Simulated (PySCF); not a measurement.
```xyz
19

O     -0.9889     2.0834    -0.1064
C     -1.0126     0.8961     0.6631
C     -0.0946    -0.1556     0.0283
C     -0.1151    -1.4156     0.9055
C     -0.5788    -0.4879    -1.3915
C      1.3323     0.4122    -0.0280
O      2.2011    -0.5632    -0.5728
H     -1.6022     2.7161     0.2854
H     -2.0366     0.4746     0.7238
H     -0.6769     1.0881     1.7035
H     -1.1266    -1.8505     0.9502
H      0.5704    -2.1713     0.4979
H      0.2060    -1.1906     1.9364
H      0.1260    -1.1739    -1.8816
H     -0.6584     0.4278    -1.9952
H     -1.5715    -0.9660    -1.3628
H      1.6430     0.6943     1.0004
H      1.3219     1.3361    -0.6335
H      3.0613    -0.1543    -0.7228
```

Charge 0, multiplicity 1.

Task: Give the Mulliken and meta-Löwdin atomic charges from PBE0-D3(BJ)/def2-TZVP // B3LYP-D3(BJ)/def2-SVP run with PySCF 2.14.0.

Result: 
```json
[
 {"atom": "O1", "Mulliken (e)": "-0.45", "meta-Löwdin (e)": "-0.55"},
 {"atom": "C2", "Mulliken (e)": "-0.08", "meta-Löwdin (e)": "0.00"},
 {"atom": "C3", "Mulliken (e)": "0.10", "meta-Löwdin (e)": "0.07"},
 {"atom": "C4", "Mulliken (e)": "-0.40", "meta-Löwdin (e)": "-0.35"},
 {"atom": "C5", "Mulliken (e)": "-0.41", "meta-Löwdin (e)": "-0.35"},
 {"atom": "C6", "Mulliken (e)": "-0.08", "meta-Löwdin (e)": "0.00"},
 {"atom": "O7", "Mulliken (e)": "-0.45", "meta-Löwdin (e)": "-0.55"},
 {"atom": "H8", "Mulliken (e)": "0.31", "meta-Löwdin (e)": "0.34"},
 {"atom": "H9", "Mulliken (e)": "0.10", "meta-Löwdin (e)": "0.09"},
 {"atom": "H10", "Mulliken (e)": "0.09", "meta-Löwdin (e)": "0.08"},
 {"atom": "H11", "Mulliken (e)": "0.12", "meta-Löwdin (e)": "0.11"},
 {"atom": "H12", "Mulliken (e)": "0.15", "meta-Löwdin (e)": "0.13"},
 {"atom": "H13", "Mulliken (e)": "0.11", "meta-Löwdin (e)": "0.10"},
 {"atom": "H14", "Mulliken (e)": "0.14", "meta-Löwdin (e)": "0.12"},
 {"atom": "H15", "Mulliken (e)": "0.13", "meta-Löwdin (e)": "0.12"},
 {"atom": "H16", "Mulliken (e)": "0.11", "meta-Löwdin (e)": "0.10"},
 {"atom": "H17", "Mulliken (e)": "0.08", "meta-Löwdin (e)": "0.08"},
 {"atom": "H18", "Mulliken (e)": "0.12", "meta-Löwdin (e)": "0.10"},
 {"atom": "H19", "Mulliken (e)": "0.31", "meta-Löwdin (e)": "0.34"}
]
```
